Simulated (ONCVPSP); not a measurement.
## Logarithmic derivatives: titanium, ONCV

ONCVPSP 4.0.1 input, shortened (lines: element, Z, core and valence counts, functional; n l f; lmax; l rc ep ncon nbas qcut; lloc lpopt rc5 dvloc0; l nproj debl; icmod fcfact rcfact), PBE, scalar-relativistic:

```
  Ti 22.00    3    4        4      upf
    1    0    2.00
    2    0    2.00
    2    1    6.00
    3    0    2.00
    3    1    6.00
    3    2    3.00
    4    0    1.00
    2
    0    1.45    0.00    3    7    7.90
    1    1.35    0.00    4    8    8.60
    2    2.60    0.00    4    8    4.90
    4    4    1.00    1.00
    0    2    0.60
    1    2    3.30
    2    2    1.80
    0    0.00    0.00
```

The phase is arctan(r·R′/R) of the radial function R(r), unwrapped; energies in Ha, scanned from -4 to 5 Ha. A pole is an energy at which the radial function vanishes at the test radius. The pseudo phase is shifted by a multiple of π to meet the all-electron one at the reference energy, and phase errors are pseudo minus all-electron; the curves can meet again beyond the range given. Levels narrower than the energy grid can be missing from the lists of poles.

For each channel, where are the poles, and over which energies does the pseudopotential scatter like the atom?

```
channel  radius (bohr)  reference energy (Ha)  poles, all-electron  poles, pseudo  unbroken range about the reference energy with phases within 0.05 rad  phase error 1 Ha above the reference energy (rad)
      s           1.47                  -0.14                -1.29          -1.29                                                        the whole range                                             -0.000
      p           1.37                  -1.31                 0.17           0.17                                                        the whole range                                             -0.000
      d           2.65                  -0.07           0.09, 2.33     0.09, 2.33                                                              below 3.4                                             +0.005
```

Phases in the d channel:

```
E (Ha)  all-electron  pseudo
 -3.98         1.418   1.417
 -3.50         1.406   1.406
 -3.02         1.391   1.391
 -2.54         1.373   1.372
 -2.06         1.346   1.346
 -1.58         1.307   1.307
 -1.10         1.239   1.238
 -0.62         1.067   1.066
 -0.14        -0.663  -0.663
  0.34        -1.897  -1.897
  0.82        -3.210  -3.203
  1.30        -4.365  -4.365
  1.78        -4.593  -4.593
  2.26        -4.700  -4.700
  2.74        -4.789  -4.784
  3.22        -4.920  -4.896
  3.70        -5.436  -5.202
  4.18        -7.354  -6.946
  4.66        -7.666  -7.579
```

The ONCVPSP run behind this took 3.8 s (wall time) on one thread (processor not recorded).
